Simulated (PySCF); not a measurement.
Molecule: `ClC1=CC=C[SiH2]1`, C4H5ClSi.

Cartesian coordinates in Å; atom numbers follow the order of the lines, from 1:
```xyz
11

Cl   -2.598   -1.261   -0.654
C    -1.068   -0.584   -0.271
C     0.013   -1.332   -0.014
C     1.217   -0.578    0.289
C     1.120    0.759    0.281
Si   -0.642    1.269   -0.145
H     0.028   -2.412   -0.024
H     2.129   -1.117    0.507
H     1.963    1.394    0.495
H    -1.369    1.919    0.942
H    -0.787    1.946   -1.432
```

Frames of a GFN2-xTB Langevin trajectory at 600 K; GIAO PBE0/pcSseg-1 shieldings in PySCF 2.14.0 with density-fitted response routines, gas phase, non-relativistic; equivalent atoms averaged within each frame.

Shifts are taken against calculated references (same method and geometry level): HCl for ³⁵Cl (949.78 ppm); TMS for ¹³C (186.93 ppm) and ²⁹Si (349.16 ppm) and ¹H (31.72 ppm). The references are static minima.

How do the shifts (ppm) fluctuate along the trajectory?

## Answers


```
         time (fs)  Cl1     C4     C3     C2     C5    Si6    H8    H9    H7  H10/H11
optimised geometry  216  156.5  150.8  154.0  129.5  -47.2  7.19  5.94  6.96     4.56
               250  197  160.0  152.7  149.9  145.7  -58.0  8.19  7.32  6.37     4.90
               425  256  161.4  151.9  160.1  141.2  -51.8  7.74  7.75  6.89     4.88
               625  238  156.4  162.2  163.2  130.1  -51.3  7.30  5.53  7.50     4.50
               800  292  168.6  152.6  181.4  146.6  -49.1  6.77  7.29  6.94     4.93
              1000  213  156.7  154.6  152.5  122.9  -47.0  6.07  5.09  8.27     4.62
    mean of frames  239  160.6  154.8  161.4  137.3  -51.4  7.21  6.59  7.19     4.77
standard deviation   37    5.0    4.3   12.4   10.4    4.1  0.83  1.20  0.72     0.19
```

5 frames give an uncertainty of the mean of about the standard deviation over 2.2 at best, since frames this close in time may not be independent; classical motion lacks zero-point vibration, and the reference would need the same averaging.

Cost: 6 timed runs behind this (PBE0/pcSseg-1 NMR shielding; inputs of 11 atoms) took 19 to 43 s of wall time each (median 19 s), on one thread of Arm Neoverse N1 or Intel Xeon at 2.5 GHz. The hosts were shared with other jobs, which can slow a run.
